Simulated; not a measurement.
C3H7NSi can be A, `C=C[SiH]1CN1`, or B, `C[SiH](C)C#N`.

Calculated with an electronic-structure code (gas phase, PBE0-D4/def2-TZVP geometries, no zero-point term in ΔE). CCSD(T)/CBS adds triple-zeta CCSD(T) − MP2 to the extrapolated MP2 energy (def2 sets, frozen cores). DFT in def2-TZVPP. B3LYP here is the variant with VWN-RPA as its local correlation; programs differ in this. Each species was taken in one conformer, which may not be the lowest.

(1) Which isomer does CCSD(T)/CBS put lower? Give the gap. (Best estimate.)

(2) Give E(B) − E(A) in kJ/mol with CCSD(T)/def2-TZVPP, B3LYP-D4, CCSD/def2-TZVPP, r2SCAN-D4, HF/def2-TZVPP, ωB97M-V, B3LYP. (Best estimate.)

Largest T1 diagnostic: 0.012.

Answers

(1) The calculation gave: B, by 205.8 kJ/mol.

(2) The program gave: CCSD(T)/def2-TZVPP -214.4, B3LYP-D4 -200.6, CCSD/def2-TZVPP -217.4, r2SCAN-D4 -192.7, HF/def2-TZVPP -237.9, ωB97M-V -202.3, B3LYP -203.5. None reverses the order clearly.

From PBE to PBE0 (25 % exact exchange), in def2-TZVPP and without D4, E(B) − E(A) moves by −3.3 kJ/mol. In def2-TZVPP, CCSD(T) changes the Hartree–Fock value by +23.6 kJ/mol (the triples alone add +3.1 kJ/mol) and MP2 changes it by +16.9 kJ/mol.

Wall times of runs on species here (12 atoms): PBE0-D4/def2-TZVPP single point (2 runs), 2.3 to 2.5 s each; PBE0-D4/def2-TZVP vibrational analysis, 2.3 min. They ran on 4 threads of Intel Xeon Platinum 8488C (where recorded). Some hosts were shared, and the program was a development build.
